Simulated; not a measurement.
Reactions of C3H8Si2 (`C[SiH2]C1=C[SiH2]1`).

Isolated molecules relaxed with PBE0-D4/def2-TZVP; ΔE leaves out vibrations. CCSD(T)/CBS adds triple-zeta CCSD(T) − MP2 to the extrapolated MP2 energy (def2 sets, frozen cores). This one scheme is used for every species. Functionals use def2-TZVPP. B3LYP here is the variant with VWN-RPA as its local correlation; programs differ in this. Each species was taken in one conformer, which may not be the lowest.

```
                                                                              reaction  MP2/CBS(def2) (kcal/mol)  B3LYP-D4 (kcal/mol)  B2PLYP (kcal/mol)  ωB97X-V (kcal/mol)  CCSD(T)/CBS(def2) (kcal/mol)
                               `C[SiH2]C1=C[SiH2]1` + CH₄ → `CC1=C[SiH2]1` + `C[SiH3]`                      13.5                 12.4               11.9                11.4                          12.9
`C[SiH2]C1=C[SiH2]1` + `C=[CH][Al]([F])[F]` → `C[SiH2][Al]([F])[F]` + `C=CC1=C[SiH2]1`                       7.9                  5.1                6.0                 5.7                           6.8
              `C[SiH2]C1=C[SiH2]1` + `C[SiH2]Cl` → `C[SiH2][SiH](C)Cl` + `C1=C[SiH2]1`                       7.7                  5.6                6.8                 5.1                           6.1
     `C[SiH2]C1=C[SiH2]1` + `F[SiH2]S[SiH3]` → `C[SiH2]S[SiH2]F` + `[SiH3]C1=C[SiH2]1`                      -1.6                 -1.8               -1.5                -1.7                          -1.5
```

Largest T1 diagnostic: 0.013, for `[SiH3]C1=C[SiH2]1`.

Wall times of runs on species here (5 to 14 atoms): PBE0-D4/def2-TZVPP single point (13 runs), 0.25 to 7.5 s each on 2 to 4 threads, plus one NVIDIA H100 GPU for one of the runs; PBE0-D4/def2-TZVP vibrational analysis (10 runs), 1.7 s to 8.5 min each on 2 to 4 threads. They ran on various AMD EPYC, Arm Neoverse and Intel Xeon processors (where recorded). Some hosts and some GPUs were shared, so the times are rough. The program was a development build.
